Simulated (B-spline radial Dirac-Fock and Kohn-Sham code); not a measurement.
## Widths and yields of inner-shell holes in Db⁶⁺

System: the Db⁶⁺ ion in the configuration [Rn] 5f13 (tabulated as the ground configuration, which this calculation does not bear out).

The computed values come from a radial B-spline solver: a relativistic independent-particle model: LDA orbitals of the hole state, radiative multipoles to third order, Auger rates from the Coulomb interaction with a continuum orbital, Dirac-Fock energies.

Partial widths are in eV. Coster-Kronig decay leaves a hole in the same principal shell; its rates are the weakest part of the model, often 1.5 to 2.5 times too large and more for N holes. Holes without an open Auger channel, or with an unreliable SCF state, are not listed.

```tsv
hole	radiative	Auger	Coster-Kronig	total	fluorescence yield	lifetime (fs)
K	153	2.74	0	156	0.982	0.00422
L1	4.96	2.45	11.4	18.8	0.264	0.0350
L2	8.19	3.18	2.53	13.9	0.589	0.0473
L3	6.62	5.37	0	12.0	0.552	0.0549
M1	0.275	1.99	18.2	20.5	0.0134	0.0321
M2	0.274	2.07	14.1	16.5	0.0166	0.0399
M3	0.310	3.28	9.83	13.4	0.0231	0.0490
M4	0.440	4.54	0.571	5.56	0.0791	0.118
M5	0.398	4.93	0	5.33	0.0746	0.123
N1	0.0213	0.728	13.1	13.9	0.00154	0.0475
N2	0.0243	0.778	9.96	10.8	?	?
N3	0.0154	0.931	8.15	9.10	0.00170	0.0724
N4	0.0114	1.08	4.68	5.77	0.00198	0.114
N5	0.00901	1.23	5.20	6.43	0.00140	0.102
```

Question: What are the fluorescence yield and the lifetime of the N2 hole?

Answer: The yield is the radiative width over the total, 0.00226, and the lifetime is ħ/Γ = 0.0612 fs.
